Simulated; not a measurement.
Reaction (substitution at a C–O bond): `N#COC(O)O` + `[OH][GeH3]` → `OC(O)[O][GeH3]` + `N#CO`

Computed with an electronic-structure code on PBE0-D4/def2-TZVP structures; ΔE is electronic, products minus reactants. CBS: MP2 limit from def2 TZ/QZ plus the TZ coupled-cluster correction, frozen cores. This one scheme is used for every species. DFT in def2-TZVPP. For Ge outer-core shells are correlated without core-valence functions, which leaves a few kJ/mol of doubt a bond. Scalar relativity is left out up to krypton. Each species was taken in one conformer, which may not be the lowest.

(1) Is it downhill or uphill in electronic energy at CCSD(T)/CBS, and by how much? (Best estimate.)

(2) What do these levels give: PBE-D4, PBE0-D4, ωB97M-V, B2PLYP, PBE, r2SCAN, HF/def2-TZVPP, SCS-MP2/def2-TZVPP, CCSD/def2-TZVPP, HF/CBS(def2), MP2/CBS(def2), CCSD/CBS(def2)? (Estimate.)

Largest T1 diagnostic among the species: 0.014.

Results:

(1) Computed: Downhill: ΔE = -0.06 eV.

(2) The program gave: PBE-D4 0.01, PBE0-D4 -0.03, ωB97M-V -0.05, B2PLYP -0.02, PBE 0.03, r2SCAN 0.02, HF/def2-TZVPP -0.08, SCS-MP2/def2-TZVPP -0.06, CCSD/def2-TZVPP -0.09, HF/CBS(def2) -0.07, MP2/CBS(def2) -0.04, CCSD/CBS(def2) -0.09 eV.

From PBE to PBE0 (25 % exact exchange), in def2-TZVPP and without D4, ΔE moves by −0.04 eV.

Wall-clock times of runs on species here (4 to 11 atoms): PBE-D4/def2-TZVPP single point (4 runs), 0.4 to 3.1 s each; CCSD(T)/def2-TZVPP single point (4 runs), 2.5 s to 6.8 min each. They ran on 2 to 4 threads of various AMD EPYC, Arm Neoverse and Intel Xeon processors (where recorded). Some hosts were shared, and the program was a development build.
